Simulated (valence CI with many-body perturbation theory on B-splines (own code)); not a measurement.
Values are calculated unless marked as measured or tabulated.
# From CI to CI+MBPT in At35+

Method: configuration interaction combined with many-body perturbation theory (CI+MBPT): four valence electrons over a frozen Dirac-Fock core [Kr] 4d10, radial functions for each j: 8 s, 8 p, 9 d, 9 f, 6 g, 3 h, 2 i, with the one-electron correlation potential Σ1 (screened to all orders), the two-electron term Σ2, the three-electron term Σ3, Breit, model QED; selected single and double excitations, second order for the rest (own B-spline code, finite nucleus).

No measured spectrum was set against this ion. As an estimate, large intervals hold to a few tenths of a per cent, small ones and those within an open d or f shell to about a per cent. Core correlation moves these levels by up to 6200 cm⁻¹, and in measured spectra 5 to 20 % of such shifts remained as error; rates that hang on mixing are uncertain with them. Only levels of the ground parity were solved; by the run's estimate the other parity begins above the list, which can be wrong where configurations are misplaced.

Each rung adds one term. CI alone is the Dirac-Coulomb CI over the frozen core; QED comes last and gives the full result, which names the levels. Energies are above (4f5/2^4) J=4 on the same rung, in cm⁻¹.

Levels are named by their leading jj configuration (3d3/2^4 stands for four electrons in 3d with j = 3/2), which in mixed levels can hold well under half, so a name can repeat and another be missing. Letters in brackets count levels of one name in rising energy.

| Level | CI alone |
| --- | --- |
| (4f5/2^4) J=2 | 43286 |
| (4f5/2^3 4f7/2) J=5 [a] | 46969 |
| (4f5/2^3 4f7/2) J=6 [a] | 75335 |
| (4f5/2^3 4f7/2) J=4 [a] | 76991 |
| (4f5/2^3 4f7/2) J=1 [a] | 80103 |
| (4f5/2^3 4f7/2) J=7 | 89113 |
| (4f5/2^3 4f7/2) J=3 [a] | 91728 |
| (4f5/2^3 4f7/2) J=2 [a] | 95270 |
| (4f5/2^3 4f7/2) J=8 | 98069 |
| (4f5/2^3 4f7/2) J=3 [b] | 99367 |
| (4f5/2^3 4f7/2) J=2 [b] | 103886 |
| (4f5/2^4) J=0 | 118827 |
| (4f5/2^3 4f7/2) J=5 [b] | 118579 |
| (4f5/2^2 4f7/2^2) J=6 [a] | 123688 |
| (4f5/2^2 4f7/2^2) J=4 [a] | 132865 |
| (4f5/2^2 4f7/2^2) J=7 [a] | 135711 |

Task: What do these energies become with core correlation, Breit and QED?

Result: (4f5/2^4) J=2 41806 (-1479); (4f5/2^3 4f7/2) J=5 [a] 47071 (+102); (4f5/2^3 4f7/2) J=6 [a] 73839 (-1496); (4f5/2^3 4f7/2) J=4 [a] 76099 (-892); (4f5/2^3 4f7/2) J=1 [a] 79978 (-125); (4f5/2^3 4f7/2) J=7 85917 (-3196); (4f5/2^3 4f7/2) J=3 [a] 90668 (-1059); (4f5/2^3 4f7/2) J=2 [a] 93474 (-1796); (4f5/2^3 4f7/2) J=8 93685 (-4384); (4f5/2^3 4f7/2) J=3 [b] 97634 (-1733); (4f5/2^3 4f7/2) J=2 [b] 101667 (-2220); (4f5/2^4) J=0 115606 (-3221); (4f5/2^3 4f7/2) J=5 [b] 115656 (-2923); (4f5/2^2 4f7/2^2) J=6 [a] 122583 (-1105); (4f5/2^2 4f7/2^2) J=4 [a] 130510 (-2354); (4f5/2^2 4f7/2^2) J=7 [a] 133425 (-2286).

Task: How does the ionisation energy move along the ladder, and which term matters most?

Result: CI alone 1420.1, + Σ1 1423.8, + Σ2 1433.9, + Σ3 1433.9, + Breit 1433.5, + QED 1433.6 eV. The largest step is Σ2, 10.1 eV. NIST lists 1450 ± 70 eV (theoretical).

The calculation behind this took 8.2 min on one thread of AMD EPYC 7571. The host was shared, so the time is rough.
